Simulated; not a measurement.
Compare A (`B/C=C(/B)CF`) with its isomer B (`BB(F)/C=C/C`).

Gas-phase electronic energies from the program, PBE0-D4/def2-TZVP geometries. CBS: MP2 limit from def2 TZ/QZ plus the TZ coupled-cluster correction, frozen cores. Double bonds are as drawn, so ΔE can hold a change between cis and trans. Functionals use def2-TZVPP. Each species was taken in one conformer, which may not be the lowest. Close contacts that the SMILES don't draw, and that count in the energies: F···B 1.81 Å in `B/C=C(/B)CF`.

Question: Which isomer does CCSD(T)/CBS put lower? Give the gap. (An estimate is asked.)

Answer: The calculation gave: B, by 176.2 kJ/mol.

Question: Give E(B) − E(A) in kJ/mol with PBE-D4, ωB97M-V, B2PLYP, MP2/def2-TZVPP, HF/def2-TZVPP, CCSD/def2-TZVPP, CCSD(T)/def2-TZVPP. (An estimate is asked.)

Answer: Computed: PBE-D4 -164.4, ωB97M-V -167.5, B2PLYP -177.1, MP2/def2-TZVPP -174.8, HF/def2-TZVPP -196.4, CCSD/def2-TZVPP -180.3, CCSD(T)/def2-TZVPP -174.6. None reverses the order clearly.

Largest T1 diagnostic: 0.013.

In def2-TZVPP, CCSD(T) changes the Hartree–Fock value by +21.8 kJ/mol (the triples alone add +5.7 kJ/mol) and MP2 changes it by +21.7 kJ/mol. From PBE to PBE0 (25 % exact exchange), in def2-TZVPP and without D4, E(B) − E(A) moves by −6.0 kJ/mol.

Wall times of runs on species here (13 atoms): PBE-D4/def2-TZVPP single point (2 runs), 3.1 to 3.2 s each; PBE0-D4/def2-TZVPP single point (2 runs), 3.6 to 3.7 s each; PBE0-D4/def2-TZVP relaxation (2 runs), 36 to 64 s each; CCSD(T)/def2-TZVPP single point (2 runs), 5.2 to 6 min each. They ran on 4 threads of Arm Neoverse V1. The hosts were shared, so the times are rough. The program was a development build.
